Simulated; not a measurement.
Input (HF/def2-TZVP):

Input:
```yaml
crystal:
  periodic: [false, false, false]
  atoms:
    - {symbol: P, position_ang: [-0.00000000, -0.00000000, -0.51471894]}
    - {symbol: O, position_ang: [0.00000000, 0.00000000, 0.96509801]}
basis:
  gaussian:
    orbitals: def2-TZVP
hamiltonian:
  xc: {name: HF}
magnetization: {spin_polarized: true, initial_magnetization: 1}
relax: {f_tol: 0.003, max_steps: 100}
```

End of the output:

```
these checks for a lower state are left out or cut short: starts, cluster_reference, orbital_swaps, neighbouring_geometries, increment
integrals: 0.01 GiB planned
522 factors; their error is unknown
mean field: 0.11 GiB planned
mean field -11309.68468496 eV, -415.6232461927 hartree, gradient 3.1e-5 eV, S^2 0.771209; 0 other end points of the search recorded, 0 dependent functions left out
the calculation of the forces begins
reference -11309.68468496 eV, -415.6232461927 hartree; 12, 11 occupied and 56, 57 virtual orbitals, 522 factors
relax step   2: F+E_penalty+E_count = -11309.68468496 eV  Δ(F+E_penalty+E_count) = -4.657e-2 eV  max|allowed force component| = 1.276e0 eV/Å  Δτ_max = 0.0113 Å  (58 SCF iters, accepted)
these checks for a lower state are left out or cut short: starts, cluster_reference, orbital_swaps, neighbouring_geometries, increment
integrals: 0.01 GiB planned
522 factors; their error is unknown
mean field: 0.11 GiB planned
mean field -11309.69544267 eV, -415.6236415313 hartree, gradient 2.7e-5 eV, S^2 0.770863; 0 other end points of the search recorded, 0 dependent functions left out
the calculation of the forces begins
reference -11309.69544267 eV, -415.6236415313 hartree; 12, 11 occupied and 56, 57 virtual orbitals, 522 factors
relax step   3: F+E_penalty+E_count = -11309.69544267 eV  Δ(F+E_penalty+E_count) = -1.076e-2 eV  max|allowed force component| = 1.118e-1 eV/Å  Δτ_max = 0.0091 Å  (61 SCF iters, accepted)
these checks for a lower state are left out or cut short: starts, cluster_reference, orbital_swaps, neighbouring_geometries, increment
integrals: 0.01 GiB planned
522 factors; their error is unknown
mean field: 0.11 GiB planned
mean field evaluation 96: about -11309.6954 eV, gradient 8.3e-5 eV
mean field -11309.69543386 eV, -415.6236412074 hartree, gradient 2.7e-5 eV, S^2 0.770916; 0 other end points of the search recorded, 0 dependent functions left out
the calculation of the forces begins
reference -11309.69543386 eV, -415.6236412074 hartree; 12, 11 occupied and 56, 57 virtual orbitals, 522 factors
relax step   4: F+E_penalty+E_count = -11309.69543386 eV  Δ(F+E_penalty+E_count) = +8.813e-6 eV  max|allowed force component| = 1.173e-1 eV/Å  Δτ_max = 0.0014 Å  (71 SCF iters, rejected (line search))
these checks for a lower state are left out or cut short: starts, cluster_reference, orbital_swaps, neighbouring_geometries, increment
integrals: 0.01 GiB planned
522 factors; their error is unknown
mean field: 0.11 GiB planned
mean field -11309.69552026 eV, -415.6236443824 hartree, gradient 2.7e-5 eV, S^2 0.770889; 0 other end points of the search recorded, 0 dependent functions left out
the calculation of the forces begins
reference -11309.69552026 eV, -415.6236443824 hartree; 12, 11 occupied and 56, 57 virtual orbitals, 522 factors
relax step   5: F+E_penalty+E_count = -11309.69552026 eV  Δ(F+E_penalty+E_count) = -7.758e-5 eV  max|allowed force component| = 6.262e-5 eV/Å  Δτ_max = 0.0007 Å  (65 SCF iters, accepted)
integrals: 0.01 GiB planned
522 factors; their error is unknown
mean field: 0.11 GiB planned
mean field evaluation 128: about -11309.6951 eV, gradient 2.3e-1 eV
mean field evaluation 160: about -11309.5291 eV, gradient 1.3e0 eV
mean field -11309.69552026 eV, -415.6236443824 hartree, gradient 2.7e-5 eV, S^2 0.770889; 1 other end points of the search recorded, 0 dependent functions left out
the calculation of the forces begins
reference -11309.69552026 eV, -415.6236443824 hartree; 12, 11 occupied and 56, 57 virtual orbitals, 522 factors
Total energy: -11309.69552026 eV, -415.6236443824 hartree
Atom 0 at     0.000000    -0.000000    -0.495073 Å, force    -0.000000     0.000000     0.000063 eV/Å
Atom 1 at    -0.000000     0.000000     0.945452 Å, force     0.000000    -0.000000    -0.000063 eV/Å
Dipole moment:     0.000000     0.000000    -0.514497 e Å
```
